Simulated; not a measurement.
Reactions of `CN[SiH2]CCl`.

Gas-phase electronic energies from the program, PBE0-D4/def2-TZVP geometries. CBS: MP2 limit from def2 TZ/QZ plus the TZ coupled-cluster correction, frozen cores. This one scheme is used for every species, atoms too. No spin–orbit coupling; open shells (•) take unrestricted orbitals. Spin–orbit coupling would lower the free atoms: a little for C, Cl, Si. Each species was taken in one conformer, which may not be the lowest. Close contacts that the SMILES don't draw, and that count in the energies: Cl···Al 2.56 Å in `[AlH2][SiH]([SiH3])CCl`.

Q: Order these by ΔE at CCSD(T)/CBS, lowest first. (Best estimate.)
A. `CN[SiH2]CCl` → `[CH2]` (triplet) + `N[SiH2]CCl`
B. `CN[SiH2]CCl` → 2 C• + Cl• + 8 H• + N• + Si•
C. `CN[SiH2]CCl` + H₂ → `CN[SiH3]` + `CCl`
D. `CN[SiH2]CCl` + CH₃OH → `CN[SiH2]OC` + `CCl`
E. `CN[SiH2]CCl` + NH₃ → `CN[SiH2]CN` + HCl
F. `CN[SiH2]CCl` + H₂O → `O[SiH2]CCl` + CH₃NH₂
G. `CN[SiH2]CCl` → `[CH2]` (triplet) + `CN[SiH2]Cl`
H. `CN[SiH2]CCl` + `[AlH2][SiH2][SiH3]` → `[AlH2][SiH]([SiH3])CCl` + `CN[SiH3]`

A: D (-26.6 kcal/mol), F (-9.2 kcal/mol), C (-4.2 kcal/mol), H (-1.4 kcal/mol), E (+6.5 kcal/mol), G (+70.2 kcal/mol), A (+94.4 kcal/mol), B (+1085.2 kcal/mol).

Largest T1 diagnostic: 0.013, for `[AlH2][SiH2][SiH3]`.

Wall times of runs on species here: PBE0-D4/def2-TZVP vibrational analysis (14 runs), 0.15 s to 3.1 min each. They ran on 2 to 4 threads of various AMD EPYC, Arm Neoverse and Intel Xeon processors (where recorded). Some shared hosts; development build.
